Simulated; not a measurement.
The structure below was handed to an optimiser as a first guess. [SbCl3]+ (intended: bonds Sb1–Cl2, Sb1–Cl3, Sb1–Cl4), every atom displaced at random, sigma 0.30 A.

```xyz
4

Sb    -0.1864    -0.3452     1.2223
Cl    -1.8463    -0.8946    -0.6505
Cl    -0.1488     2.3001     0.1880
Cl     2.1815    -1.0603    -0.7598
```
Charge +1, spin multiplicity 2.

Calculation: PBE0/def2-TZVP with def2 ECPs, unrestricted as run.

After 11 energy evaluations the energy has fallen by 73.0 kcal/mol and the intended bonds are there. Against the start: Newly counted as bonds: Sb1–Cl4 (3.17 → 2.26 Å). The end point (C3v): minimum.

Final geometry:
Bond lengths (Å): Sb1–Cl2 2.264, Sb1–Cl3 2.264, Sb1–Cl4 2.264; angles (°): Cl2–Sb1–Cl3 107.8, Cl2–Sb1–Cl4 107.8, Cl3–Sb1–Cl4 107.8.

At the end point <S²> = 0.76. Spin–orbit coupling is left out, which matters for heavy atoms. Bonds are judged by distance (1.2 times the sum of covalent radii, 1.32 for bridging hydrogen, 1.5 where pieces are held stiffly; atoms across a flat four-ring of two O, N, S or halogen bridges, and doubly bridged s-block atoms, are not joined).
